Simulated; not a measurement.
Mc I, configuration [Rn] 5f14 6d9 7s2 7p3 7d1 (a chosen configuration; the ground configuration is not known). Method: scalar-relativistic Kohn-Sham, PBE, spin-polarised, spherical densities, point nucleus; open shells are filled with parallel spins first (spin-orbit coupling, left out, can overturn this in heavy ions); computed with a radial shooting solver on a logarithmic mesh with Libxc functionals.

Radial electron density D(r) = 4 pi r^2 rho(r):

r (bohr),D(r) (e/bohr),spin D(r)
0.000621,56.23,-0.000192
0.0007405,66.07,-0.000221
0.000883,77.20,-0.000250
0.001045,89.00,-0.000276
0.001246,102.5,-0.000299
0.001485,116.9,-0.000311
0.001771,131.8,-0.000303
0.002112,146.7,-0.000263
0.002518,160.6,-0.000169
0.003003,172.7,0.00000705
0.003581,181.6,0.000309
0.00427,186.4,0.000794
0.005051,186.3,0.00150
0.006023,181.4,0.00260
0.007182,172.3,0.00418
0.008564,161.7,0.00635
0.01021,153.5,0.00921
0.01218,152.1,0.0127
0.01452,161.4,0.0167
0.01731,182.0,0.0205
0.02065,209.4,0.0237
0.02442,232.9,0.0255
0.02912,244.0,0.0265
0.03473,235.0,0.0289
0.04141,212.2,0.0368
0.04938,193.5,0.0538
0.05888,197.1,0.0763
0.07021,222.0,0.0892
0.08372,242.8,0.0721
0.09984,232.1,0.0262
0.1181,196.5,-0.00373
0.1408,168.7,0.0361
0.1679,175.2,0.134
0.2002,191.1,0.171
0.2388,173.3,0.0773
0.2847,123.7,-0.000717
0.3395,85.79,0.124
0.4049,79.64,0.321
0.4828,82.16,0.276
0.5711,72.04,0.0661
0.681,52.87,0.0893
0.812,37.27,0.481
0.9683,27.65,0.857
1.155,20.57,0.930
1.377,14.39,0.896
1.642,9.443,1.06
1.958,5.962,1.40
2.334,3.691,1.59
2.762,2.284,1.46
3.293,1.310,1.07
3.927,0.6946,0.641
4.682,0.3553,0.347
5.583,0.2010,0.200
6.658,0.1397,0.140
7.939,0.1084,0.108
9.467,0.07749,0.0775
11.29,0.04657,0.0466
13.35,0.02403,0.0240
15.92,0.009742,0.00974
18.99,0.002974,0.00297
22.64,0.0006271,0.000627

D(r) has 5 maxima, at r = 0.00463, 0.0294, 0.0871, 0.203, 0.468 bohr, and minima at 0.0115, 0.0526, 0.148, 0.386 bohr, inside which lie 1.77, 10.41, 30.19, 62.91 electrons.

Cost: the calculation behind this took 0.53 s of wall time on one thread (processor not recorded).
